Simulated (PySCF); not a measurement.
In(H)2(F)(NH3) (FH5InN), SMILES N.[F][InH2] (of its parts, which are bonded in the computed structure), neutral, multiplicity 1.

Geometry: B3LYP-D3(BJ)/def2-SVP. The def2 effective core potentials stand for the cores of In; spin–orbit coupling is left out.

Method: PySCF with B3LYP/def2-TZVPD.

Gas-phase values at a fixed geometry.

Question: Estimate the frontier levels, gap, dipole moment and polarisability. (Estimate from the structure and the level; the computed values follow.)

Answer: 
```json
{
  "highest_occupied_level": "-7.80 eV",
  "lowest_empty_level": "-0.99 eV",
  "orbital_gap": "6.81 eV",
  "dipole_moment": "4.50 D",
  "quadrupole, principal values (traceless, Buckingham form, about the centre of nuclear charge)": "-11.10, -3.82, 14.92 D·Å",
  "mean_static_polarisability": "52.6 bohr³ (7.80 Å³)",
  "polarisability_principal_values": "46.9, 55.4, 55.6 bohr³"
}
```
